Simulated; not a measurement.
All-electron atom: neutral seaborgium in [Rn] 5f13 6d4 7s2 7p1 (not the ground configuration). All-electron calculation, scalar-relativistic Kohn-Sham, r2SCAN, spin-polarised, spherical densities, finite nucleus; open shells are filled with parallel spins first (spin-orbit coupling, left out, can overturn this in heavy ions); meta-GGA in the generalised Kohn-Sham scheme; Fermi nuclear charge, rms radius 5.97 fm (estimated from 0.836 A^(1/3) + 0.57 fm). Program: a radial shooting solver on a logarithmic mesh with Libxc functionals.

Local quantities along the radius. ELF = 1/(1 + alpha^2) is the electron localisation function; alpha = (tau - tau_W)/tau_unif compares the Pauli kinetic energy density with that of the uniform gas (summed over spins); s = |grad rho|/(2 (3 pi^2)^(1/3) rho^(4/3)) is the reduced gradient. tau is taken from the large components.

r (bohr),ELF,alpha,s
0.00107,1.000,0.01973,0.9300
0.001485,0.999,0.02593,0.8245
0.002062,0.999,0.03629,0.7549
0.002862,0.997,0.05521,0.7184
0.003973,0.991,0.09351,0.7135
0.005515,0.968,0.1807,0.7379
0.007656,0.863,0.3982,0.7744
0.01063,0.554,0.8966,0.7497
0.01475,0.336,1.405,0.5372
0.02048,0.477,1.048,0.3058
0.02843,0.723,0.6183,0.3167
0.03916,0.700,0.6552,0.4421
0.05436,0.389,1.252,0.4285
0.07546,0.479,1.042,0.1979
0.1047,0.698,0.6582,0.3146
0.1454,0.390,1.251,0.4057
0.2019,0.524,0.9522,0.1569
0.2802,0.687,0.6754,0.3897
0.389,0.296,1.542,0.4562
0.54,0.605,0.8079,0.2371
0.7496,0.547,0.9092,0.4424
1.041,0.465,1.073,0.5084
1.445,0.506,0.9871,0.6684
1.989,0.384,1.266,0.8100
2.762,0.443,1.121,0.8965
3.834,0.434,1.143,1.345
5.322,0.243,1.767,2.287
7.387,0.082,3.354,4.469
10.26,0.009,10.69,11.72
14.24,0.000,80.30,44.39

On this mesh the ELF has minima near r = 0.015, 0.064, 0.17, 0.39, 2.0 bohr, which separate the shells, and maxima near 0.033 (0.75), 0.10 (0.70), 0.24 (0.69), 0.63 (0.64), 1.4 (0.51), 3.3 (0.47).

Time and hardware: the run behind this needed 0.34 s of wall time on one thread of AMD EPYC 7R43. The host was shared with other jobs.
